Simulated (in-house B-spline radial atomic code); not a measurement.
Radial electron density of Rf8+, [Rn] 5f10. Level of theory: scalar-relativistic (X2C) PBEsol, spin-polarised, spherical fractional occupations, Fermi nucleus of rms radius 5.95324 fm; calculated with a radial B-spline atomic code at the basis-set limit.

One-electron X2C: radii and densities carry no picture-change correction, so inner-shell <1/r> comes out high (for 1s by about 2 % at Z = 33, 5 % at 54, 10 % at 75, 30 % at 118) and <r> low.

Columns: r (bohr), 4πr²n(r) (electrons per bohr), bar.

```
0.000192    14.38 ###
0.000238    18.38 ####
0.000295    23.23 #####
0.000366    29.11 ######
0.000453    36.09 #######
0.000561    44.45 #########
0.000695    54.34 ###########
0.000861    65.87 ##############
 0.00107    79.31 ################
 0.00132    93.85 ###################
 0.00164    110.2 #######################
 0.00203    126.9 ##########################
 0.00251    143.3 ##############################
 0.00311    158.1 #################################
 0.00385    169.3 ###################################
 0.00477    175.2 ####################################
 0.00591    174.3 ####################################
 0.00732    166.4 ##################################
 0.00907    153.5 ################################
  0.0112    140.7 #############################
  0.0139    134.9 ############################
  0.0172      143 ##############################
  0.0213      166 ##################################
  0.0264    195.1 ########################################
  0.0328    212.8 ############################################
  0.0406    204.9 ##########################################
  0.0503    179.5 #####################################
  0.0623      166 ##################################
  0.0771    183.7 ######################################
  0.0955    207.9 ###########################################
   0.118    194.6 ########################################
   0.147    150.5 ###############################
   0.182    137.4 ############################
   0.225    156.4 ################################
   0.279    144.5 ##############################
   0.345    94.44 ####################
   0.427    62.08 #############
   0.529    58.98 ############
   0.656    52.41 ###########
   0.812    36.99 ########
    1.01    24.07 #####
    1.25    14.71 ###
    1.54    6.933 #
    1.91    2.016 
    2.37    0.324 
    2.94  0.02525 
    3.64 0.0008215 
     4.5 9.366e-06
```

On this grid the curve has 4 maxima, near 0.00477, 0.0328, 0.0955, 0.225 bohr.

The 6p down radial function P(r) = rR(r), positive near the nucleus:

```tsv
r (bohr)	P
0.000238	0.001172
0.000366	0.002021
0.000561	0.003456
0.000861	0.005966
0.00132	0.0104
0.00203	0.01838
0.00311	0.0324
0.00477	0.05656
0.00732	0.09575
0.0112	0.1513
0.0172	0.2113
0.0264	0.2279
0.0406	0.1153
0.0623	-0.1477
0.0955	-0.301
0.147	0.04652
0.225	0.4166
0.345	-0.1545
0.529	-0.5609
0.812	0.4541
1.25	1.072
1.91	0.5098
2.94	0.06217
4.5	0.001247
```

Time and hardware: the run behind this took 0.4 s of wall time on one thread (processor not recorded).
